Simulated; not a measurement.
CH6BClSi, SMILES `B[SiH2]CCl`. Charge 0, multiplicity 1.

Z-matrix (Å, degrees):
```
B
Cl 1 2.224
Si 1 2.017 2 82.2
H 1 1.198 2 100.3 3 -117.0
H 1 1.196 2 103.0 3 121.3
C 2 1.821 1 86.8 3 14.0
H 3 1.491 1 121.0 2 -127.5
H 3 1.490 1 117.9 2 97.4
H 6 1.088 2 107.2 1 -138.3
H 6 1.089 2 106.1 1 104.2
```

Question: What are the harmonic wavenumbers in cm⁻¹ at PBE0-D4/def2-TZVP (finite differences of forces, unscaled)? (Best estimate.)

Answer: Computed: 59, 202, 315, 424, 512, 616, 659, 684, 694, 741, 770, 813, 944, 959, 1091, 1142, 1170, 1431, 2202, 2206, 2569, 2654, 3111, 3185.

Question: Is this a minimum?

Answer: Yes, all 24 modes are real.

Question: Give the ideal-gas thermochemistry at 298.15 K and 1 bar (rigid rotor, harmonic oscillator; point group C1, symmetry number 1).

Answer: Zero-point energy 174.4 kJ/mol; H(298) − E = 192.7 kJ/mol; entropy 324.0 J/(mol·K), of which translation 165.3, rotation 108.6, vibration 50.1; G(298) − E = 96.1 kJ/mol. Modes under 100 cm⁻¹ are hindered rotations or soft bends, so the harmonic entropy is rough.

Question: And at 400, 500, 600, 800 and 1000 K?

Answer: 
| T (K) | H − E (kJ/mol) | S (J/mol/K) | G − E (kJ/mol) |
| --- | --- | --- | --- |
| 400 | 203.9 | 356.2 | 61.5 |
| 500 | 216.9 | 385.0 | 24.4 |
| 600 | 231.3 | 411.3 | -15.4 |
| 800 | 263.6 | 457.6 | -102.5 |
| 1000 | 299.2 | 497.3 | -198.1 |

Wall-clock times of runs on this molecule (10 atoms): PBE0-D4/def2-TZVP relaxation, 49 s; PBE0-D4/def2-TZVP vibrational analysis, 2.9 min. They ran on 2 threads of Arm Neoverse V2. The hosts were shared with other jobs. The program was a development build.
